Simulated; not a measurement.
Series: H-ended zinc-blende III-V and SiC nanodots of 26 atoms. Isolated molecules, 0 K electronic values unless said otherwise. Each species was relaxed from one start; no search for lower structures was made at this level. In the def2 sets, heavy atoms carry core potentials.

These are the program with PBE0-D3(BJ)/def2-SVP // PBE-D3(BJ)/def2-SVP values and carry that method's errors. All candidates: neutral, multiplicity 1.

- HOMO = -7.17 eV
- vertical ionisation energy (Delta-SCF) = 8.38 eV
- HOMO–LUMO gap = 6.54 eV

Q: Say which member has these values.
(A) B13N13H30 nanodot
(B) C13Si13H30 nanodot
(C) B13P13H30 nanodot
(D) Al13N13H30 nanodot

A: D, Al13N13H30 nanodot. The others give C13Si13H30 nanodot: -7.29 eV, 8.40 eV, 6.98 eV; B13P13H30 nanodot: -6.92 eV, 8.01 eV, 6.07 eV; B13N13H30 nanodot: -6.76 eV, 8.17 eV, 6.56 eV
